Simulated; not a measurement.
Isomers of C2H4F2OSi, relaxed with PBE0-D4/def2-TZVP; electronic energies, one conformer each and not always the lowest. Functionals use def2-TZVPP; CBS adds triple-zeta CCSD(T) − MP2 to the MP2 limit of def2-TZVPP and def2-QZVPP.

(1) Order them by energy at frozen-core CCSD(T)/CBS, lowest first. (Best estimate.)
A. `F[C@@H]1CO[Si@H]1F`
B. `O=CC(F)(F)[SiH3]`
C. `C[Si](F)(F)C=O`
D. `F[C@@H]1C[Si@@H](F)O1`
E. `OC1[SiH2]C1(F)F`
F. `O=C([SiH3])C(F)F`

(2) How do PBE0-D4, PBE-D4, HF/CBS(def2), r2SCAN-D4 place them (kcal/mol, against `C[Si](F)(F)C=O`)? (An estimate is asked.)

Results:

(1) C (0.0 kcal/mol), D (23.9 kcal/mol), A (40.1 kcal/mol), F (110.0 kcal/mol), B (114.3 kcal/mol), E (138.5 kcal/mol).

(2) The calculation gave: 
```
                 isomer  PBE0-D4  PBE-D4  HF/CBS(def2)  r2SCAN-D4
     `O=C([SiH3])C(F)F`    103.8   100.5         109.0      106.2
     `O=CC(F)(F)[SiH3]`    107.8   104.4         113.9      109.8
`F[C@@H]1C[Si@@H](F)O1`     19.8    21.8          26.8       21.9
      `OC1[SiH2]C1(F)F`    128.0   124.5         148.5      132.0
   `F[C@@H]1CO[Si@H]1F`     36.1    37.3          42.9       39.0
```

Wall-clock times of runs on species here (10 atoms): PBE-D4/def2-TZVPP single point (6 runs), 1.8 to 2.9 s each; CCSD(T)/def2-TZVPP single point (6 runs), 1.8 to 4.5 min each. They ran on 4 threads of Arm Neoverse V1 or Intel Xeon Platinum 8488C. The hosts were shared, and the program was a development build.
